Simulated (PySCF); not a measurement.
[Fe(NH3)6]3+ (charge 3, multiplicity 6), TPSSh-D3(BJ)/def2-TZVP // BP86-D3(BJ)/def2-SVP run with PySCF 2.14.0. The run hit its time limit unfinished.

```python
import json, numpy as np
from pyscf import gto, dft
from fastk import lowrank_exchange
atoms = """
Fe     0.111045    -0.015375     0.150200
N     -0.926678    -1.982245     0.122498
H     -1.952538    -1.926591    -0.028415
H     -0.829145    -2.528475     1.000686
H     -0.594397    -2.631609    -0.616639
N     -1.840789     0.973323     0.544996
H     -2.504730     0.950718    -0.253129
H     -1.768017     1.981266     0.785607
H     -2.376263     0.563300     1.334656
N      1.985356    -1.194792    -0.042355
H      2.854019    -0.655070     0.137835
H      2.134647    -1.608613    -0.983410
H      2.049421    -2.005639     0.603278
N      0.407689     0.058614     2.352235
H     -0.156981    -0.633417     2.882669
H      0.163348     0.969777     2.786416
H      1.382698    -0.119084     2.662262
N      1.289082     1.860596    -0.042620
H      1.892713     2.076731     0.774192
H      0.711908     2.715678    -0.164329
H      1.938936     1.877514    -0.852429
N     -0.251945     0.188711    -2.033519
H     -0.991321    -0.437214    -2.407515
H      0.576934    -0.016371    -2.625143
H     -0.546210     1.138914    -2.331802
"""
def scf(charge, spin, dm0=None):
    mol = gto.M(atom=atoms, basis='def2-tzvp', ecp={}, charge=charge, spin=spin, verbose=4, max_memory=5040)
    mf = dft.KS(mol, xc='tpssh').density_fit(auxbasis="def2-universal-jkfit")
    mf.disp = 'd3bj'
    mf.grids.level = 3
    mf.conv_tol = 1e-8
    mf.max_cycle = 120
    mf.level_shift = 0.25
    mf.kernel(dm0)
    if not mf.converged:
        mf = mf.newton().run(mf.mo_coeff, mf.mo_occ).undo_soscf()
    return mf
mf = scf(3, 5)
lowrank_exchange(mf)  # same exchange matrices as the stock routine, built faster for response steps
mo, _, stable, _ = mf.stability(return_status=True)
if not stable:
    mf.kernel(mf.make_rdm1(mo, mf.mo_occ))
e, occ = np.ravel(mf.mo_energy), np.ravel(mf.mo_occ)
ev = 27.211386245988
occupied, empty = np.sort(e[occ > 0]) * ev, np.sort(e[occ == 0]) * ev
print("highest occupied levels (eV):", np.round(occupied[-6:], 3))
print("lowest empty levels (eV):", np.round(empty[:6], 3))
res = dict(converged=bool(mf.converged), energy=mf.e_tot, dispersion=float(mf.get_dispersion()) if mf.do_disp() else 0.0, nlc=bool(mf.do_nlc()), nao=mf.mol.nao, cycles=mf.cycles,
           occupied=occupied[-8:].tolist(), empty=empty[:8].tolist(), dipole=mf.dip_moment().tolist(), s2=float(mf.spin_square()[0]),
           mulliken=mf.mulliken_pop(verbose=3)[1].tolist(), meta_lowdin=mf.mulliken_meta(verbose=3)[1].tolist())
res["spin_pop"] = mf.mulliken_spin_pop(verbose=3)[1].tolist()
json.dump(res, open("result.json", "w"))
```

The last lines of the output:

```
  alpha nocc = 44  HOMO = -0.73359737150364  LUMO = -0.194983012421272
  beta  nocc = 39  HOMO = -0.793266127534065  LUMO = -0.389239663119381
  HOMO = -0.733597371504  LUMO = -0.389239663119  gap/eV = 9.37045
cycle= 31 E= -1602.33481286681  delta_E= -1.7e-06  |g|= 0.000446  |ddm|= 0.00135
  alpha nocc = 44  HOMO = -0.733600878645692  LUMO = -0.194987452390464
  beta  nocc = 39  HOMO = -0.793297706195306  LUMO = -0.389234100134433
  HOMO = -0.733600878646  LUMO = -0.389234100134  gap/eV = 9.37070
cycle= 32 E= -1602.33481356736  delta_E= -7.01e-07  |g|= 0.000271  |ddm|= 0.000847
  alpha nocc = 44  HOMO = -0.733578259163803  LUMO = -0.194981977920737
  beta  nocc = 39  HOMO = -0.793279871944259  LUMO = -0.389183976160234
  HOMO = -0.733578259164  LUMO = -0.38918397616  gap/eV = 9.37145
cycle= 33 E= -1602.33481384533  delta_E= -2.78e-07  |g|= 0.000188  |ddm|= 0.00054
  alpha nocc = 44  HOMO = -0.733582553239158  LUMO = -0.194984279493635
  beta  nocc = 39  HOMO = -0.793287064358154  LUMO = -0.38918766595846
  HOMO = -0.733582553239  LUMO = -0.389187665958  gap/eV = 9.37146
cycle= 34 E= -1602.33481396192  delta_E= -1.17e-07  |g|= 0.000133  |ddm|= 0.000352
  alpha nocc = 44  HOMO = -0.733585916048775  LUMO = -0.19498471789511
  beta  nocc = 39  HOMO = -0.793288211233985  LUMO = -0.389204163980939
  HOMO = -0.733585916049  LUMO = -0.389204163981  gap/eV = 9.37110
cycle= 35 E= -1602.33481400921  delta_E= -4.73e-08  |g|= 7e-05  |ddm|= 0.000225
  alpha nocc = 44  HOMO = -0.733588350286429  LUMO = -0.194985100188372
  beta  nocc = 39  HOMO = -0.79328852477811  LUMO = -0.389211334211931
  HOMO = -0.733588350286  LUMO = -0.389211334212  gap/eV = 9.37098
cycle= 36 E= -1602.33481402644  delta_E= -1.72e-08  |g|= 4.4e-05  |ddm|= 0.000137
  alpha nocc = 44  HOMO = -0.733585949740836  LUMO = -0.194984866965569
  beta  nocc = 39  HOMO = -0.793287454778505  LUMO = -0.389203458320111
  HOMO = -0.733585949741  LUMO = -0.38920345832  gap/eV = 9.37112
cycle= 37 E= -1602.33481403281  delta_E= -6.37e-09  |g|= 2.78e-05  |ddm|= 8.17e-05
  alpha nocc = 44  HOMO = -0.733584813435459  LUMO = -0.444984575582318
  beta  nocc = 39  HOMO = -0.793287891282054  LUMO = -0.639207774735185
  HOMO = -0.733584813435  LUMO = -0.639207774735  gap/eV = 2.56813
Extra cycle  E= -1602.33481403638  delta_E= -3.57e-09  |g|= 2.77e-05  |ddm|= 0.000105
converged SCF energy = -1602.33481403638  <S^2> = 8.7538405  2S+1 = 6.00128
```
